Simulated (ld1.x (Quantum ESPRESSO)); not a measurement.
How hard is this thorium TM potential?

```
Element                 : thorium (Th)
Generator               : ld1.x (Quantum ESPRESSO) 7.5
Type                    : norm-conserving Troullier–Martins (Kleinman–Bylander form)
Functional              : LDA (PZ)
Relativity              : scalar-relativistic
Frozen core             : [Xe] 4f14 5d10
Valence charge          : 12
Reference configuration : 5f0 6s2 6p6 6d2 7s1 7p1
Partial waves           : 6s (bound): rc 1.85 bohr; 6p (bound): rc 3.10 bohr; 5f (bound, empty): rc 1.20 bohr; 6d (bound): rc 2.75 bohr
Local potential         : the d channel
Core correction         : none
```

Occupied shells without a wave of their own: 7p, 7s. They enter only through the test configuration that unscreens the potential.

The pseudo-atom Hamiltonian at the reference potential is diagonalised in spherical Bessel functions j_l(qr) that vanish at 20 bohr, with q² up to the cutoff. All-electron valence levels (Ry): 6s -3.4899, 7s -0.3965, 6p -1.8203, 7p -0.1441, 5f -0.3880, 6d -0.3123.

Problem. How do the lowest levels (Ry) of each channel move with the cutoff, and are there ghosts?

Solution.

| cutoff (Ry) | s #1 | s #2 | p #1 | p #2 | f #1 | d #1 | Σ f·Δε (mRy) |
| --- | --- | --- | --- | --- | --- | --- | --- |
| 8 | -3.2208 | -0.4306 | -1.8166 | -0.1477 | 0.0711 | -0.3102 | 573.4 |
| 12 | -3.3837 | -0.4334 | -1.8196 | -0.1492 | 0.0710 | -0.3117 | 222.3 |
| 21 | -3.4616 | -0.4368 | -1.8204 | -0.1493 | 0.0708 | -0.3123 | 57.4 |
| 30 | -3.4703 | -0.4370 | -1.8204 | -0.1493 | 0.0700 | -0.3123 | 39.9 |
| 40 | -3.4868 | -0.4373 | -1.8204 | -0.1493 | 0.0640 | -0.3123 | 6.5 |
| 50 | -3.4887 | -0.4373 | -1.8204 | -0.1493 | -0.0730 | -0.3123 | 2.7 |
| 70 | -3.4896 | -0.4374 | -1.8204 | -0.1493 | -0.2900 | -0.3123 | 0.8 |
| 90 | -3.4899 | -0.4374 | -1.8204 | -0.1493 | -0.3624 | -0.3123 | 0.1 |
| 400 | -3.4900 | -0.4374 | -1.8204 | -0.1493 | -0.3879 | -0.3123 | 0.0 |

Result: no extra level below or beside the all-electron valence levels (s, p, f, d tested); 10 mRy is reached at 40 Ry and 1 mRy at 70 Ry.

The cutoffs count occupied waves only; the empty 5f level needs 110 Ry at the loose tolerance. The potential misses its own reference levels by up to 0.6 eV. Its largest configuration-test error is -1013 meV.

Time and hardware: the run behind this took 3.1 s on one thread (processor not recorded).
